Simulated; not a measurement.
`BC(=C)Cl` + `NC(=O)S` → `BNC(=O)S` + `C=CCl` at 500 K and 1 bar (ligand exchange at a B–C bond).

Computed with an electronic-structure code on PBE0-D4/def2-TZVP structures; ΔE is electronic, products minus reactants. CBS: MP2 limit from def2 TZ/QZ plus the TZ coupled-cluster correction, frozen cores. This one scheme is used for every species. One conformer a species, not always the lowest.

```tsv
species	CCSD(T)/CBS energy (Eh)	H − E (kJ/mol)	S (J/(mol·K))
`BC(=C)Cl`	-563.04034	175.6	343.7
`NC(=O)S`	-567.51398	153.0	341.4
`BNC(=O)S`	-592.93396	193.1	375.4
`C=CCl`	-537.65823	136.9	295.8
```

H − E and S are ideal-gas, rigid-rotor, harmonic terms from PBE0-D4/def2-TZVP, for one conformer and one mirror image of each species. 1 Eh = 2625.50 kJ/mol, R = 8.31446 J/(mol·K).

Problem. By hand: ΔE, ΔH, ΔS and ΔG.

Solution. ΔE = (-592.93396) + (-537.65823) − (-563.04034) − (-567.51398) = -0.03787 Eh = -99.4 kJ/mol. Δ(H − E) = 193.1 + 136.9 − 175.6 − 153.0 = 1.4, so ΔH = -98.0 kJ/mol. ΔS = 375.4 + 295.8 − 343.7 − 341.4 = -13.9 J/(mol·K). ΔG = -98.0 − 500 × (-13.9)/1000 = -91.0 kJ/mol.

Problem. By hand: the equilibrium constant, and the temperature at which ΔG would vanish if ΔH and ΔS stayed fixed.

Solution. log₁₀ K = −ΔG/(RT ln 10) = 9.5. ΔG = 0 at ΔH/ΔS = 7050 K, far beyond where these terms or the molecules hold.

The number of gas molecules stays the same, so ΔS is small and ΔH decides. A doubt of 5 kJ/mol in ΔE shifts log₁₀ K by 0.5 here. Other conformers and mirror images would add mixing entropy, several J/(mol·K) or more a flexible species. These are equilibria of isolated gas molecules and say nothing of rates. Largest T1 diagnostic: 0.016 (customary marks: 0.02 for closed shells, 0.045 for open ones).

Wall times of runs on species here (6 to 9 atoms): PBE0-D4/def2-TZVP relaxation (4 runs), 4.2 to 24 s each; PBE0-D4/def2-TZVP vibrational analysis (4 runs), 15 s to 1.7 min each. They ran on 2 to 4 threads of various Arm Neoverse and Intel Xeon processors. The hosts were shared, and the program was a development build.
